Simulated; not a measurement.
`[SiH3]CO[SiH3]` + `F[CH2][SnH3]` → `F[CH]([SiH3])[SnH3]` + `CO[SiH3]`  (formal exchange of groups at the Si–C bond)

Calculated with an electronic-structure code (gas phase, PBE0-D4/def2-TZVP geometries, no zero-point term in ΔE). CCSD(T)/CBS adds triple-zeta CCSD(T) − MP2 to the extrapolated MP2 energy (def2 sets, frozen cores). Functionals use def2-TZVPP. HSE06 is defined as in plane-wave codes. def2 core potentials past Kr. For Sn outer-core shells are correlated without core-valence functions, which leaves a few kJ/mol of doubt a bond. Each species was taken in one conformer, which may not be the lowest.

```tsv
level	ΔE (kJ/mol)	difference from CCSD(T)/CBS
revPBE-D4	-6.2	1.5
r2SCANh-D4	-7.0	0.7
HSE06-D4	-6.1	1.6
BLYP	-3.4	4.3
r2SCAN	-7.3	0.4
r2SCANh	-6.7	1.0
r2SCAN0	-5.9	1.8
CAM-B3LYP	-2.8	4.9
HF/def2-SVP	-0.5	7.2
CCSD(T)/def2-SVP	-5.9	1.8
CCSD(T)/CBS	-7.7	0
```

Largest T1 diagnostic among the species: 0.013.

In def2-TZVPP, CCSD(T) changes the Hartree–Fock value by −5.1 kJ/mol (the triples alone add −1.2 kJ/mol) and MP2 changes it by −6.0 kJ/mol. Leaving LDA and LC-ωPBE aside and taking each functional with its dispersion term where it has one, the values, not all of them listed here, spread over 3.2 kJ/mol, from r2SCAN-D4 to CAM-B3LYP-D4.

CCSD(T)/CBS has its own doubt, a few kJ/mol and more with outer-core shells, so smaller differences from it don't rank the levels.

Wall times of runs on species here (8 to 12 atoms): revPBE-D4/def2-TZVPP single point (4 runs), 1.4 to 9.6 s each; CCSD(T)/def2-SVP single point (4 runs), 1.6 to 30 s each; r2SCAN-D4/def2-TZVPP single point (4 runs), 2.7 to 4.4 s each; PBE0-D4/def2-TZVP vibrational analysis (4 runs), 65 s to 6.5 min each. They ran on 2 to 4 threads of Arm Neoverse V2 or Intel Xeon Platinum 8488C (where recorded). Some hosts were shared, and the program was a development build.
